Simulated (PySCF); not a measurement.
fac-W(AsH3)3(CO)3, C3H9As3O3W (singlet state).
SMILES: `[O+]#[C-]->[W](<-[AsH3])(<-[AsH3])(<-[AsH3])(<-[C-]#[O+])<-[C-]#[O+]`

The closed-shell ground state was solved at several levels (PySCF, density fitting, gas phase). Geometry: PBE0-D3(BJ)/def2-SVP; no solvent, vibrations or thermal averaging. Atoms past krypton carry effective core potentials; spin–orbit coupling is left out.

```csv
level,basis functions,HOMO (eV),LUMO (eV),gap (eV),dipole (D)
B3LYP/def2-SVPD,350,-5.76,-1.23,4.53,6.81
PBE0/pcSseg-1 (def2-TZVP on W),310,-5.86,-0.86,5.00,6.83
```

**Question.** What might wB97X-D/pcSseg-1 (def2-TZVP on W) (310 basis functions) give for the same quantities?

**Answer.** HOMO -7.38 eV, LUMO 0.78 eV, gap 8.16 eV, dipole 7.07 D.

**Question.** Over all these levels, which gives the widest orbital gap and which the narrowest?

**Answer.** wB97X-D/pcSseg-1 (def2-TZVP on W) (range-separated hybrid) has the widest, 8.16 eV, and B3LYP/def2-SVPD (global hybrid, 20 % exact exchange) the narrowest, 4.53 eV. Functional and basis both differ between the two, so the spread mixes both effects.

**Question.** How far do the dipole and the HOMO energy spread over the levels?

**Answer.** The dipole runs from 6.81 to 7.07 D (mean 6.90 D) and the HOMO from -7.38 to -5.76 eV.

Wall-clock times with 19 atoms in the input: wB97X-D/pcSseg-1 W:def2-TZVP NMR shielding, 68 s; PBE0/pcSseg-1 W:def2-TZVP NMR shielding, 69 s; TDDFT B3LYP/def2-SVPD, 90 s. They ran on 2 threads of AMD EPYC 9R45. This isn't a like-for-like benchmark. The hosts were shared with other jobs.
